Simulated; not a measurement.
Reactions of C2H6F2Si2, SMILES `C=C[Si](F)(F)[SiH3]`.

Gas-phase electronic energies from the program, PBE0-D4/def2-TZVP geometries. CCSD(T)/CBS is the MP2 limit (def2-TZVPP, def2-QZVPP) plus CCSD(T) − MP2 in def2-TZVPP, frozen cores. This one scheme is used for every species. Functionals use def2-TZVPP. def2 core potentials past Kr. For Se, Sn outer-core shells are correlated without core-valence functions, which leaves a few kJ/mol of doubt a bond. Scalar relativity is left out up to krypton. Each species was taken in one conformer, which may not be the lowest.

```tsv
reaction	ωB97M-V (kJ/mol)	CCSD(T)/CBS(def2) (kJ/mol)
`C=C[Si](F)(F)[SiH3]` + `[OH][Zn][O][SiH3]` → `[SiH3][O][Zn][O][SiH3]` + `C=C[SiH](F)F`	-117	-117
`C=C[Si](F)(F)[SiH3]` + `CC(F)S` → `CC(F)S[SiH3]` + `C=C[SiH](F)F`	-62	-62
`C=C[Si](F)(F)[SiH3]` + `O[Si](F)(F)F` → `C=CO[Si](F)(F)F` + `F[SiH](F)[SiH3]`	80	85
`C=C[Si](F)(F)[SiH3]` + `CSCS` → `CSCS[SiH3]` + `C=C[SiH](F)F`	-71	-70
`C=C[Si](F)(F)[SiH3]` + `O[Si]F` → `F[Si]O[SiH3]` + `C=C[SiH](F)F`	-108	-108
`C=C[Si](F)(F)[SiH3]` + `CC[SeH]` → `CC[Se][SiH3]` + `C=C[SiH](F)F`	-69	-71
`C=C[Si](F)(F)[SiH3]` + `[OH][Sn]([F])([F])[F]` → `[F][Sn]([F])([F])[O][SiH3]` + `C=C[SiH](F)F`	-107	-109
`C=C[Si](F)(F)[SiH3]` + CH₃NH₂ → `C=CNC` + `F[SiH](F)[SiH3]`	41	45
```

Largest T1 diagnostic: 0.016, for `[OH][Zn][O][SiH3]`.

Wall-clock times of runs on species here: PBE0-D4/def2-TZVP vibrational analysis (16 runs), 25 s to 4.3 min each. They ran on 2 to 8 threads of various AMD EPYC, Arm Neoverse and Intel Xeon processors (where recorded), plus one NVIDIA H100 GPU for one of the runs. Some shared hosts and GPUs; development build.
